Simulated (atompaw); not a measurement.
# Cutoff test, barium, PAW (atompaw)

```json
{"Element": "Ba (Z = 56)", "Generator": "atompaw 4.2.0.5", "Type": "PAW", "Functional": "PBE", "Relativity": "scalar-relativistic", "Frozen core": "[Kr] 4d10", "Valence charge": "10", "Reference configuration": "5s2 5p6 5d0 6s1 6p0 (charge +1)", "Partial waves": "5s (bound): rc 1.85 bohr; 6s (bound): rc 2.35 bohr; 5p (bound): rc 3.00 bohr; 6p (bound, empty): rc 3.00 bohr; 5d (bound, empty): rc 3.00 bohr; 5d channel at 0.65 Ry: rc 3.00 bohr", "Local potential": "ultrasoft scheme with l = 3 at 0.5 Ry, radius 2.80 bohr", "Core correction": "smooth core density matched at 2.40 bohr", "Augmentation charge": "besselshape compensation charge, radius 2.65 bohr; PAW radius 3.00 bohr; waves and projectors: custom rrkj gramschmidtortho"}
```

The pseudo-atom Hamiltonian at the reference potential is diagonalised in spherical Bessel functions j_l(qr) that vanish at 20 bohr, with q² up to the cutoff. All-electron valence levels (Ry): 5s -2.8915, 6s -0.5574, 5p -1.7905, 6p -0.3665, 5d -0.5198.

**Question.** How do the lowest levels (Ry) of each channel move with the cutoff, and are there ghosts?

**Answer.**

```
cutoff (Ry)     s #1     s #2     p #1     p #2     p #3     d #1     f #1  Σ f·Δε (mRy)
          8  -2.8894  -0.5534  -1.7892  -0.3497  -0.1186  -0.5163  -0.0923          16.3
         10  -2.8902  -0.5560  -1.7902  -0.3563  -0.1214  -0.5193  -0.0923           6.0
         15  -2.8907  -0.5573  -1.7904  -0.3663  -0.1257  -0.5197  -0.0923           2.2
         18  -2.8911  -0.5574  -1.7905  -0.3663  -0.1257  -0.5198  -0.0924           1.0
         25  -2.8914  -0.5574  -1.7905  -0.3665  -0.1258  -0.5198  -0.0924           0.4
         30  -2.8914  -0.5574  -1.7905  -0.3665  -0.1258  -0.5198  -0.0924           0.3
        400  -2.8915  -0.5574  -1.7905  -0.3665  -0.1258  -0.5198  -0.0924           0.0
```

Result: no extra level below or beside the all-electron valence levels (s, p, d, f tested); 10 mRy is reached at 10 Ry and 1 mRy at 21 Ry.

Run time: the atompaw run behind this needed 4.6 s of wall time on one thread (processor not recorded).
